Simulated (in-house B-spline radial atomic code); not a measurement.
The outermost shell (largest non-relativistic mean radius) with and without relativity; Dirac values are averaged over j. Computed with a radial B-spline atomic code at the basis-set limit: non-relativistic Hartree-Fock and Dirac-Hartree-Fock, averages of the configuration (point nuclei without relativity, finite nuclei with it).

For ions that NIST doesn't list, the configuration is carried over from the isoelectronic series.

| ion | configuration | outermost shell | radius non-relativistic (bohr) | radius Dirac (bohr) | radius change (%) | level non-relativistic (eV) | level Dirac (eV) | spin-orbit splitting (eV) |
| --- | --- | --- | --- | --- | --- | --- | --- | --- |
| Ar4+ | [Ne] 3s2 3p2 | 3p | 1.3449 | 1.3436 | -0.093994 | -73.221 | -73.245 | 0.26767 |
| Co4+ | [Ar] 3d5 | 3d | 0.86909 | 0.872 | 0.33485 | -78.240 | -77.812 | 0.23933 |
| Ni4+ | [Ar] 3d6 | ? | ? | ? | ? | ? | ? | ? |
| Cu4+ | [Ar] 3d7 | 3d | 0.79592 | 0.79864 | 0.34147 | -84.269 | -83.764 | 0.36988 |
| Ga4+ | [Ar] 3d9 | 3d | 0.7348 | 0.73736 | 0.34848 | -90.144 | -89.554 | 0.54819 |
| Sr4+ | [Ar] 3d10 4s2 4p4 | 4p | 1.4603 | 1.4519 | -0.57739 | -71.326 | -71.586 | 1.4158 |
| Zr4+ | [Ar] 3d10 4s2 4p6 | 4p | 1.3304 | 1.3218 | -0.64534 | -80.301 | -80.635 | 2.017 |
| Nb4+ | [Kr] 4d1 | ? | ? | ? | ? | ? | ? | ? |
| Rh4+ | [Kr] 4d5 | 4d | 1.2962 | 1.3052 | 0.69613 | -62.916 | -62.191 | 0.52466 |
| Xe4+ | [Kr] 4d10 5s2 5p2 | ? | ? | ? | ? | ? | ? | ? |
| Hf4+ | [Xe] 4f14 | 5p | 1.3599 | 1.3119 | -3.5334 | -80.617 | -83.6 | 8.5809 |
| W4+ | [Xe] 4f14 5d2 | 5d | 1.6418 | 1.6654 | 1.4414 | -50.865 | -49.529 | 0.91663 |
| Po4+ | [Xe] 4f14 5d10 6s2 | 6s | 2.1288 | 1.9188 | -9.8615 | -50.824 | -57.016 | - |
| Mc4+ | [Rn] 5f14 6d10 7s1 | 7s | 2.4617 | 1.924 | -21.84 | -43.788 | -58.832 | - |

(1) Fill in the row of Ni4+.

(2) Fill in the row of Nb4+.

(3) Fill in the row of Xe4+.

Results:

(1) outermost shell: 3d; radius non-relativistic (bohr): 0.83078; radius Dirac (bohr): 0.83359; radius change (%): 0.33808; level non-relativistic (eV): -81.276; level Dirac (eV): -80.811; spin-orbit splitting (eV): 0.29928.

(2) outermost shell: 4d; radius non-relativistic (bohr): 1.6013; radius Dirac (bohr): 1.6147; radius change (%): 0.84057; level non-relativistic (eV): -50.367; level Dirac (eV): -49.782; spin-orbit splitting (eV): 0.22621.

(3) outermost shell: 5p; radius non-relativistic (bohr): 1.9823; radius Dirac (bohr): 1.9583; radius change (%): -1.2102; level non-relativistic (eV): -52.527; level Dirac (eV): -52.969; spin-orbit splitting (eV): 1.8288.

Time and hardware: 28 timed runs behind this took 0.03 to 2.3 s of wall time each (median 0.43 s), on one thread (processor not recorded).
